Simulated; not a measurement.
Reactions of `CB([SiH3])BCl`.

Computed with an electronic-structure code on PBE0-D4/def2-TZVP structures; ΔE is electronic, products minus reactants. CCSD(T)/CBS is the MP2 limit (def2-TZVPP, def2-QZVPP) plus CCSD(T) − MP2 in def2-TZVPP, frozen cores. This one scheme is used for every species. One conformer a species, not always the lowest. Close contacts that the SMILES don't draw, and that count in the energies: Cl···B 2.32 Å in `CB([SiH3])CCl`.

| reaction | CCSD(T)/CBS(def2) (kcal/mol) |
| --- | --- |
| `CB([SiH3])BCl` + `N[SiH2]F` → `N[SiH](F)BCl` + `CB[SiH3]` | 5.9 |
| `CB([SiH3])BCl` + `CCO` → `CCOBCl` + `CB[SiH3]` | -35.7 |
| `CB([SiH3])BCl` + `CCl` → `CB([SiH3])CCl` + `BCl` | ? |
| `CB([SiH3])BCl` + NH₃ → `NBCl` + `CB[SiH3]` | -32.6 |
| `CB([SiH3])BCl` + CH₃NH₂ → `CB(C)[SiH3]` + `NBCl` | -55.2 |
| `CB([SiH3])BCl` + `F[SiH2][SiH3]` → `[SiH3][SiH2]BCl` + `CB(F)[SiH3]` | ? |

(1) Fill in the missing values. (Best estimate.)

Largest T1 diagnostic: 0.014, for `[SiH3][SiH2]BCl`.

Answers

(1) The program gave: `CB([SiH3])BCl` + `CCl` → `CB([SiH3])CCl` + `BCl`: -3.3 kcal/mol; `CB([SiH3])BCl` + `F[SiH2][SiH3]` → `[SiH3][SiH2]BCl` + `CB(F)[SiH3]`: -3.3 kcal/mol.

Wall-clock times of runs on species here (4 to 13 atoms): PBE0-D4/def2-TZVPP single point (16 runs), 0.46 to 7 s each; PBE0-D4/def2-TZVP vibrational analysis (13 runs), 3.1 s to 3.2 min each. They ran on 2 to 4 threads of various AMD EPYC, Arm Neoverse and Intel Xeon processors (where recorded). Some hosts were shared, and the program was a development build.
